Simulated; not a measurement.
A set of 12 reactions (group exchange), with CCSD(T)/CBS values in kJ/mol:

```csv
reaction,ΔE
`[CH3][GeH2][SiH2]Cl` + `FCCCl` → `[CH3][GeH2][Cl]` + `FCC[SiH2]Cl`,-127.5
`C/N=C(\N)O` + `CO[SiH2]P` → `CCO[SiH2]P` + `N=C(N)O`,-31.7
`C[SiH](F)CO` + CH₄ → `C[SiH](C)CO` + H–F,148.0
`BC(C)Cl` + `F[SiH2][SeH]` → `B[SiH](F)[SeH]` + `CCCl`,21.3
`[GeH3][SiH2][SiH2][SiH2][GeH2][GeH3]` + `CCO` → `OC[CH2][GeH3]` + `[GeH3][SiH2][SiH2][SiH2][GeH3]`,57.2
`BC#CF` + `B/C=C/CF` → `B/C=C(/B)CF` + `C#CF`,30.9
`O[SiH](F)[SiH2]Cl` + `[AlH2][SiH3]` → `[AlH2][SiH2][SiH2]Cl` + `O[SiH2]F`,-46.9
`[F][Zn][CH2]BCl` + CH₃OH → `[CH3][Zn][F]` + `OCBCl`,31.9
`[AlH2][SiH2][SiH2][SiH3]` + `[SiH3][SiH2][SiH2][GeH3]` → `[SiH3][SiH2][SiH2][GeH2][SiH2][SiH3]` + `[AlH2][SiH3]`,-5.9
`FC(F)(F)[SeH]` + CH₄ → `CC(F)(F)[SeH]` + H–F,-22.0
`N[SiH2][SiH](O)F` + BH₃ → `B[SiH](O)F` + `N[SiH3]`,10.5
`C[SiH](F)CO` + `CF` → `C[SiH](F)CF` + CH₃OH,4.1
```

Gas-phase electronic energies from the program, PBE0-D4/def2-TZVP geometries. CCSD(T)/CBS adds triple-zeta CCSD(T) − MP2 to the extrapolated MP2 energy (def2 sets, frozen cores). This one scheme is used for every species. Double bonds are as drawn, so ΔE can hold a change between cis and trans. Functionals use def2-TZVPP. B3LYP here is the variant with VWN-RPA as its local correlation; programs differ in this. For Ge, Se outer-core shells are correlated without core-valence functions, which leaves a few kJ/mol of doubt a bond. Scalar relativity is left out up to krypton. Each species was taken in one conformer, which may not be the lowest. Close contacts that the SMILES don't draw, and that count in the energies: Cl···B 2.13 Å in `BC(C)Cl`; Se···B 2.25 Å in `B[SiH](F)[SeH]`; F···B 1.81 Å in `B/C=C(/B)CF`; Cl···Al 2.53 Å in `[AlH2][SiH2][SiH2]Cl`.

(1) Give the mean, mean absolute and largest difference (level minus CCSD(T)/CBS, kJ/mol) for: PBE0-D4, B3LYP-D4, ωB97X-V, ωB97M-V, PBE, B3LYP, HF/def2-TZVPP, MP2/def2-TZVPP, SCS-MP2/def2-TZVPP, CCSD/def2-TZVPP, CCSD(T)/def2-TZVPP, HF/def2-QZVPP, SCS-MP2/def2-QZVPP, HF/CBS(def2). (Best estimate.)

The largest T1 diagnostic in the set is 0.016, for `[CH3][Zn][F]` (customary mark 0.02).

CCSD(T)/CBS is a level of theory with its own doubt, and the functionals carry their triple-zeta basis error, so these figures describe this set and don't rank the functionals.

Results:

(1) Computed: 
| level | mean | mean absolute | largest |
| --- | --- | --- | --- |
| PBE0-D4 | 1.9 | 5.7 | -14.5 |
| B3LYP-D4 | 3.8 | 5.4 | 16.2 |
| ωB97X-V | 1.9 | 3.7 | 18.2 |
| ωB97M-V | 0.8 | 3.7 | 16.9 |
| PBE | 3.0 | 8.0 | -21.1 |
| B3LYP | 4.9 | 7.2 | 22.6 |
| HF/def2-TZVPP | 7.5 | 16.4 | 30.7 |
| MP2/def2-TZVPP | -0.9 | 2.1 | -9.1 |
| SCS-MP2/def2-TZVPP | 0.8 | 3.8 | -7.3 |
| CCSD/def2-TZVPP | 1.0 | 3.0 | 8.4 |
| CCSD(T)/def2-TZVPP | 0.5 | 1.3 | 7.3 |
| HF/def2-QZVPP | 7.6 | 16.8 | 31.8 |
| SCS-MP2/def2-QZVPP | 0.5 | 3.5 | -7.3 |
| HF/CBS(def2) | 7.6 | 16.8 | 31.9 |

Wall-clock times of runs on species here (2 to 20 atoms): PBE0-D4/def2-TZVPP single point (43 runs), 0.15 to 6.5 s each on 2 to 8 threads, plus one NVIDIA H100 GPU for 3 of the runs; B97M-V/def2-TZVPP single point (29 runs), 0.45 to 21 s each on 2 to 8 threads, plus one NVIDIA H100 GPU for 3 of the runs; CCSD(T)/def2-QZVPP single point (9 runs), 0.75 to 87 s each on 2 to 4 threads, plus one NVIDIA H100 GPU for 3 of the runs; wB97M-V/def2-TZVPP single point (43 runs), 0.55 to 24 s each on 2 to 8 threads, plus one NVIDIA H100 GPU for 3 of the runs; PBE0-D4/def2-TZVP relaxation (43 runs), 0.76 to 62 s each on 2 to 8 threads, plus one NVIDIA H100 GPU for 3 of the runs; CCSD(T)/def2-TZVPP single point (41 runs), 0.25 s to 18 min each on 2 to 8 threads, plus one NVIDIA H100 GPU for 4 of the runs. They ran on various AMD EPYC, Arm Neoverse and Intel Xeon processors (where recorded). Some hosts and some GPUs were shared, and the program was a development build.
